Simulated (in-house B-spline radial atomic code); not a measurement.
Orbital energies and mean radii along the 47-electron series, configuration [Kr] 4d10 4f1. The effective charge is n√(-2ε), a non-relativistic measure. Computed with an all-electron radial atomic-structure program (B-spline basis): non-relativistic Hartree-Fock, average of the configuration, point nuclei.

For ions that NIST doesn't list, the configuration is carried over from the isoelectronic series.

This level leaves out relativity, spin-orbit splitting included, which matters for heavy ions.

```csv
ion,Z,energy of 3d (Eh),mean radius of 3d (bohr),energy of 4d (Eh),mean radius of 4d (bohr),energy of 4p (Eh),mean radius of 4p (bohr),energy of 4f (Eh),mean radius of 4f (bohr),effective charge of 3d
No55+,102,-282.85,0.1229,-130.75,0.28062,-141.37,0.29259,-118.36,0.25238,71.353
Lr56+,103,-290.88,0.12148,-134.9,0.27686,-145.67,0.28888,-122.33,0.24876,72.359
Rf57+,104,-299.03,0.12009,-139.12,0.2732,-150.04,0.28527,-126.37,0.24525,73.365
Db58+,105,?,?,?,?,?,?,?,?,?
Sg59+,106,?,?,?,?,?,?,?,?,?
Bh60+,107,-324.13,0.1161,-152.14,0.26278,-163.52,0.27495,-138.86,0.2353,76.382
```

Question: Fill in the row of Db58+.

Answer: energy of 3d (Eh): -307.28; mean radius of 3d (bohr): 0.11873; energy of 4d (Eh): -143.4; mean radius of 4d (bohr): 0.26964; energy of 4p (Eh): -154.47; mean radius of 4p (bohr): 0.28174; energy of 4f (Eh): -130.47; mean radius of 4f (bohr): 0.24184; effective charge of 3d: 74.371.

Question: Fill in the row of Sg59+.

Answer: energy of 3d (Eh): -315.65; mean radius of 3d (bohr): 0.1174; energy of 4d (Eh): -147.74; mean radius of 4d (bohr): 0.26616; energy of 4p (Eh): -158.96; mean radius of 4p (bohr): 0.2783; energy of 4f (Eh): -134.63; mean radius of 4f (bohr): 0.23852; effective charge of 3d: 75.377.

Question: How does the screening of 3d change?

Answer: Z less the effective charge goes from 30.65 at Z = 102 to 30.62 at Z = 107.

Time and hardware: 6 timed runs behind this needed 0.08 to 0.09 s of wall time each (median 0.08 s), on one thread (processor not recorded).
